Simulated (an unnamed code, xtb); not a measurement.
# C3H9BO: which of two isomers lies lower

We compare a, `CCB(C)O`, a singlet, with b, `COB(C)C`, a singlet. Both are isolated molecules in the gas phase, relaxed with B3LYP-D3(BJ)/def2-SVP; the shapes shown needn't be the lowest conformers.

a (Å):

```json
{"atom": "C", "x (Å)": "-2.9903", "y (Å)": "-0.9243", "z (Å)": "-0.8635"}
{"atom": "C", "x (Å)": "-2.0770", "y (Å)": "0.0633", "z (Å)": "-0.1295"}
{"atom": "C", "x (Å)": "0.3592", "y (Å)": "0.4334", "z (Å)": "1.1205"}
{"atom": "B", "x (Å)": "-0.6606", "y (Å)": "-0.4842", "z (Å)": "0.3420"}
{"atom": "O", "x (Å)": "-0.2831", "y (Å)": "-1.7688", "z (Å)": "0.0912"}
{"atom": "H", "x (Å)": "-2.5221", "y (Å)": "-1.3025", "z (Å)": "-1.7895"}
{"atom": "H", "x (Å)": "-3.2342", "y (Å)": "-1.7992", "z (Å)": "-0.2352"}
{"atom": "H", "x (Å)": "-3.9499", "y (Å)": "-0.4711", "z (Å)": "-1.1587"}
{"atom": "H", "x (Å)": "-1.8939", "y (Å)": "0.9552", "z (Å)": "-0.7590"}
{"atom": "H", "x (Å)": "-2.5907", "y (Å)": "0.4693", "z (Å)": "0.7629"}
{"atom": "H", "x (Å)": "-0.0829", "y (Å)": "0.7739", "z (Å)": "2.0741"}
{"atom": "H", "x (Å)": "0.5776", "y (Å)": "1.3522", "z (Å)": "0.5481"}
{"atom": "H", "x (Å)": "1.3100", "y (Å)": "-0.0740", "z (Å)": "1.3431"}
{"atom": "H", "x (Å)": "-0.9562", "y (Å)": "-2.2743", "z (Å)": "-0.3839"}
```

b (Å):

```
atom    x (Å)    y (Å)    z (Å)
   C  -1.3397   1.5826   1.3498
   C   0.8958  -1.0168  -0.3973
   C   0.9397   1.7505  -0.5301
   B   0.3304   0.3943   0.0183
   O  -0.7221   0.4015   0.8835
   H  -0.6314   2.2222   1.9039
   H  -1.7626   2.1767   0.5216
   H  -2.1577   1.2994   2.0286
   H   0.8454  -1.1394  -1.4946
   H   1.9687  -1.0890  -0.1422
   H   0.3637  -1.8559   0.0754
   H   1.7808   1.5985  -1.2225
   H   1.2960   2.3870   0.3003
   H   0.1713   2.3459  -1.0560
```

Quicker runs give these differences E(b) − E(a): GFN2-xTB +12.7 kJ/mol; HF/STO-3G −1.9 kJ/mol (at GFN2-xTB geometries); r2SCAN-D4/def2-SVP +41.4 kJ/mol (at GFN2-xTB geometries).

**Question.** Estimate which is lower in electronic energy at CCSD(T)/def2-SVP + ΔMP2/def2-TZVPP, and by roughly how much.

**Answer.** The CCSD(T)/def2-SVP + ΔMP2/def2-TZVPP calculation puts structure a lower, by 45.5 kJ/mol.

How the difference moves with the method:

```
                             level               geometry  E(b) − E(a) (kJ/mol)  departure from the last row (kJ/mol)  job, with rough time for the two
                          GFN2-xTB               GFN2-xTB                   +12.7                                 −32.8                      optimisation
                         HF/STO-3G               GFN2-xTB                    −1.9                                 −47.5               single point, 1.4 s
                r2SCAN-D4/def2-SVP               GFN2-xTB                   +41.4                                  −4.1               single point, 4.7 s
             B3LYP-D3(BJ)/def2-SVP  B3LYP-D3(BJ)/def2-SVP                   +37.5                                  −8.0                optimisation, 73 s
                       HF/def2-SVP  B3LYP-D3(BJ)/def2-SVP                   +36.7                                  −8.9           part of the CCSD(T) run
                      MP2/def2-SVP  B3LYP-D3(BJ)/def2-SVP                   +49.0                                  +3.4           part of the CCSD(T) run
                  CCSD(T)/def2-SVP  B3LYP-D3(BJ)/def2-SVP                   +44.0                                  −1.6                      single point
CCSD(T)/def2-SVP + ΔMP2/def2-TZVPP  B3LYP-D3(BJ)/def2-SVP                   +45.5                                                      single point, 41 s
```

As drawn, b has 1 C–O, 1 C–H in place of 1 C–C, 1 O–H.

HF/STO-3G finds them nearly level. The largest departure from CCSD(T)/def2-SVP + ΔMP2/def2-TZVPP is that of HF/STO-3G, 47.5 kJ/mol. The last row adds to CCSD(T) the change of the MP2 difference between the two basis sets, here +1.6 kJ/mol.

With thermal terms from frequencies at re-optimised GFN2-xTB minima (ideal gas, soft modes damped towards free rotors, one conformer each, 298.15 K, 1 atm): the zero-point term adds −3.6 kJ/mol; ΔH is +43.2 and ΔG +40.6 kJ/mol.

The correlated steps freeze 5 core orbitals. Run with the unnamed code, xtb 6.7.1; the last row on 2 threads of Intel(R) Xeon(R) Processor @ 2.70GHz on a shared host.

Wall-clock times with 14 atoms in the input: unnamed code (10 runs), 0.33 to 51 s each. They ran on 2 threads of Intel Xeon at 2.7 GHz. The times give a sense of scale. The machines were shared, and the unnamed code was a development build.
